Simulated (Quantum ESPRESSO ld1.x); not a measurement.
Np II, configuration [Rn] 5f(up 2.5, down 1.5) 6d(up 0.5, down 0.5) 7s(up 0.5, down 0.5) (fractional occupations, a model configuration).

All-electron calculation, non-relativistic Kohn-Sham, LDA (Slater exchange, Perdew-Zunger correlation), spin-polarised, spherical densities, point nucleus; relativity is left out, which matters for an element this heavy. Program: ld1.x of Quantum ESPRESSO 7.5.

Energy parts (Ry):
total: -52650.4054
kinetic: 52635.9843
electron-nucleus: -124873.1510
Hartree: 20451.7456
exchange-correlation: -864.9844

Orbitals (lengths in bohr, moments of r in powers of bohr; r(max) is where P^2 peaks):
orbital  occ.  eigenvalue (Ry)      <r^2>       <r^4>   <1/r>  r(max)
1s up       1       -7547.0616  0.0003534   3.143e-07   92.40   0.011
1s down     1       -7547.0616  0.0003534   3.143e-07   92.40   0.011
2s up       1       -1312.1813   0.005422  0.00004909   21.92   0.059
2s down     1       -1312.1803   0.005422  0.00004909   21.92   0.059
2p up       3       -1270.3007   0.003978  0.00003039   21.97   0.045
2p down     3       -1270.3001   0.003978  0.00003039   21.97   0.045
3s up       1        -332.0753    0.03263    0.001575   8.636   0.158
3s down     1        -332.0656    0.03263    0.001575   8.636   0.158
3p up       3        -311.4799    0.02974    0.001364   8.605   0.148
3p down     3        -311.4708    0.02974    0.001364   8.605   0.148
3d up       5        -272.8798    0.02247   0.0008684   8.558   0.115
3d down     5        -272.8729    0.02247   0.0008684   8.558   0.115
4s up       1         -84.4268     0.1464     0.03036   3.916   0.344
4s down     1         -84.4214     0.1464     0.03035   3.916   0.344
4p up       3         -74.8902     0.1467     0.03114   3.842   0.341
4p down     3         -74.8846     0.1467     0.03114   3.842   0.341
4d up       5         -57.0684     0.1453     0.03222   3.694   0.327
4d down     5         -57.0621     0.1453     0.03221   3.694   0.327
4f up       7         -32.3401     0.1362     0.03257   3.461   0.277
4f down     7         -32.3314     0.1361     0.03255   3.461   0.277
5s up       1         -18.7934     0.6158      0.5302   1.826   0.706
5s down     1         -18.7579     0.6153      0.5294   1.827   0.706
5p up       3         -15.0779     0.6713      0.6417   1.737   0.729
5p down     3         -15.0406     0.6708      0.6408   1.738   0.729
5d up       5          -8.5730     0.8372       1.052   1.536   0.777
5d down     5          -8.5323     0.8367       1.052   1.537   0.777
6s up       1          -3.1552      3.052       13.41  0.7814    1.51
6s down     1          -3.1263      3.068       13.56  0.7791    1.51
6p up       3          -2.1137      3.885       22.51  0.6905    1.65
6p down     3          -2.0905      3.914       22.87  0.6876    1.66
5f up     2.5          -1.2656      1.871       7.085   1.059   0.964
5f down   1.5          -1.2261      1.892       7.320   1.057   0.964
6d up     0.5          -0.6856      8.770       131.7  0.4634    2.22
6d down   0.5          -0.6759      8.913       136.2  0.4594    2.23
7s up     0.5          -0.6033      19.57       554.6  0.2963    3.76
7s down   0.5          -0.6005      19.70       561.8  0.2953    3.76

The highest occupied level is 7s down at -8.170 eV. Virial ratio -V/T = 2.00027. Summed over all electrons, <r^2> = 84.17 bohr^2, which gives a Langevin (diamagnetic) susceptibility term of -66.7 x 10^-6 cm^3/mol. Spin moment in Bohr magnetons: 1.

Time and hardware: the calculation behind this took 0.78 s of wall time on one thread (processor not recorded).
